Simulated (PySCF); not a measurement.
C2H4BFO2, SMILES O[C@@H]1COB1F.

The structure is a stationary point at PBE0-D3(BJ)/def2-SVP. The structure was generated by enumeration; whether it is a known compound was not checked. The values are those of a single conformer.

Level of theory: TDA-B3LYP/def2-SVPD (PySCF).

Vertical excitations. Isolated molecule, no solvent.

```json
[
 {"state": "S1", "energy (eV)": "5.94", "λ (nm)": "209", "f": "0.007", "main pairs": "HOMO→LUMO 99 %"},
 {"state": "S2", "energy (eV)": "6.80", "λ (nm)": "182", "f": "0.003", "main pairs": "HOMO−1→LUMO 96 %"},
 {"state": "S3", "energy (eV)": "7.18", "λ (nm)": "173", "f": "0.024", "main pairs": "HOMO→LUMO+1 95 %"},
 {"state": "S4", "energy (eV)": "7.66", "λ (nm)": "162", "f": "0.008", "main pairs": "HOMO→LUMO+2 67 %, HOMO→LUMO+3 26 %"},
 {"state": "S5", "energy (eV)": "7.75", "λ (nm)": "160", "f": "0.005", "main pairs": "HOMO−2→LUMO 81 %"},
 {"state": "S6", "energy (eV)": "7.92", "λ (nm)": "157", "f": "0.017", "main pairs": "HOMO−1→LUMO+1 48 %, HOMO→LUMO+4 23 %, HOMO→LUMO+3 20 %"},
 {"state": "S7", "energy (eV)": "7.95", "λ (nm)": "156", "f": "0.030", "main pairs": "HOMO→LUMO+4 54 %, HOMO→LUMO+3 25 %, HOMO→LUMO+2 19 %"},
 {"state": "S8", "energy (eV)": "7.98", "λ (nm)": "155", "f": "0.037", "main pairs": "HOMO−1→LUMO+1 45 %, HOMO→LUMO+3 21 %, HOMO→LUMO+4 14 %, HOMO−2→LUMO 9 %"},
 {"state": "S9", "energy (eV)": "8.56", "λ (nm)": "145", "f": "0.007", "main pairs": "HOMO−2→LUMO+1 82 %"},
 {"state": "S10", "energy (eV)": "8.59", "λ (nm)": "144", "f": "0.030", "main pairs": "HOMO−1→LUMO+2 78 %"},
 {"state": "T1", "energy (eV)": "5.47", "λ (nm)": "227", "f": "0", "main pairs": "HOMO→LUMO 93 %"},
 {"state": "T2", "energy (eV)": "6.32", "λ (nm)": "196", "f": "0", "main pairs": "HOMO−1→LUMO 88 %"},
 {"state": "T3", "energy (eV)": "6.75", "λ (nm)": "184", "f": "0", "main pairs": "HOMO−2→LUMO 82 %"},
 {"state": "T4", "energy (eV)": "6.93", "λ (nm)": "179", "f": "0", "main pairs": "HOMO→LUMO+1 83 %"}
]
```
Triplets are in the Tamm–Dancoff approximation.
